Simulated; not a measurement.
```yaml
crystal:
  periodic: [false, false, false]
  atoms:
    - {symbol: C, position_ang: [1.510791, -2.031613, -0.864012]}
    - {symbol: C, position_ang: [0.276493, -1.271845, -0.507831]}
    - {symbol: C, position_ang: [-0.976075, -1.810977, -0.655499]}
    - {symbol: C, position_ang: [-2.140585, -1.094547, -0.319732]}
    - {symbol: C, position_ang: [-2.052955, 0.176778, 0.169936]}
    - {symbol: C, position_ang: [-0.787584, 0.776250, 0.340489]}
    - {symbol: C, position_ang: [-0.625106, 2.082740, 0.840187]}
    - {symbol: C, position_ang: [0.631664, 2.598446, 0.978499]}
    - {symbol: C, position_ang: [1.729488, 1.796792, 0.612817]}
    - {symbol: N, position_ang: [1.624633, 0.580383, 0.145376]}
    - {symbol: C, position_ang: [0.386505, 0.051962, 0.001153]}
    - {symbol: H, position_ang: [2.169799, -2.133364, 0.001100]}
    - {symbol: H, position_ang: [2.088614, -1.502750, -1.625277]}
    - {symbol: H, position_ang: [1.259095, -3.025275, -1.236787]}
    - {symbol: H, position_ang: [-1.072258, -2.820020, -1.042885]}
    - {symbol: H, position_ang: [-3.109515, -1.561879, -0.453471]}
    - {symbol: H, position_ang: [-2.943549, 0.738096, 0.432040]}
    - {symbol: H, position_ang: [-1.502984, 2.661831, 1.108411]}
    - {symbol: H, position_ang: [0.794853, 3.599279, 1.359491]}
    - {symbol: H, position_ang: [2.738678, 2.189722, 0.715963]}
basis:
  gaussian: {orbitals: STO-3G, nuclear_model: gaussian}
hamiltonian: {xc: {name: B2GP-PLYP}}
multiplicity: 3
```

```sh
$ dft run in.yaml --threads 4 --pin off --events-out ev --progress --plain --max-ram 46080MiB --backend cpu
```

Shortened log:

```
Error: YAML parse error: error: line 27 column 1: unknown field `multiplicity`, expected one of crystal, accuracy, basis, kpoints, hamiltonian, magnetization, projection, total_charge, correlation, batch, efield, external_charges, scf, relax, neb, saddle, md, ramp, phonons, dielectric, real_time, elastic, magnetic_configurations, gw, evaluate, workflow, output, checkpoint, execution
25 |   gaussian: {orbitals: STO-3G, nuclear_model: gaussian}
26 | hamiltonian: {xc: {name: B2GP-PLYP}}
27 | multiplicity: 3
```

In this input the input holds a key that doesn't belong there. The program refused the input.
